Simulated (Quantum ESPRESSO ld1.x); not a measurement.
At6+, configuration [Xe] 4f14 5d10 6s1. Calculated with ld1.x of Quantum ESPRESSO 7.5: Dirac Kohn-Sham, LDA (Slater exchange, VWN5 correlation), spin-unpolarised, spherical densities, point nucleus.

Radial electron density D(r) = 4 pi r^2 rho(r):

| r (bohr) | D(r) (e/bohr) |
|---|---|
| 0.002901 | 58.82 |
| 0.00335 | 68.28 |
| 0.003869 | 78.35 |
| 0.004469 | 88.71 |
| 0.005161 | 98.91 |
| 0.00596 | 108.4 |
| 0.006883 | 116.5 |
| 0.007949 | 122.6 |
| 0.009254 | 126.2 |
| 0.01069 | 126.6 |
| 0.01234 | 124.3 |
| 0.01425 | 120.1 |
| 0.01646 | 115.3 |
| 0.01901 | 112.1 |
| 0.02196 | 112.5 |
| 0.02536 | 117.9 |
| 0.02929 | 128.3 |
| 0.03382 | 141.6 |
| 0.03906 | 153.9 |
| 0.04511 | 160.7 |
| 0.0521 | 158.9 |
| 0.06065 | 148.5 |
| 0.07004 | 136.0 |
| 0.08089 | 128.7 |
| 0.09342 | 131.7 |
| 0.1079 | 142.8 |
| 0.1246 | 152.4 |
| 0.1439 | 149.6 |
| 0.1662 | 131.3 |
| 0.1919 | 106.8 |
| 0.2217 | 91.00 |
| 0.256 | 91.42 |
| 0.2956 | 101.1 |
| 0.3414 | 105.0 |
| 0.3975 | 93.10 |
| 0.459 | 70.93 |
| 0.5301 | 49.55 |
| 0.6122 | 36.48 |
| 0.7071 | 31.12 |
| 0.8166 | 28.43 |
| 0.943 | 24.49 |
| 1.089 | 18.74 |
| 1.258 | 12.64 |
| 1.453 | 7.590 |
| 1.678 | 4.084 |
| 1.937 | 1.959 |
| 2.255 | 0.7759 |
| 2.605 | 0.2684 |
| 3.008 | 0.07381 |
| 3.474 | 0.01528 |
| 4.012 | 0.002249 |
| 4.634 | 0.0002213 |

D(r) has 4 maxima, at r = 0.0101, 0.0470, 0.131, 0.333 bohr, and minima at 0.0203, 0.0835, 0.236 bohr, inside which lie 2.05, 10.99, 30.10 electrons.

Run time: the run behind this took 1.9 s of wall time on one thread (processor not recorded).
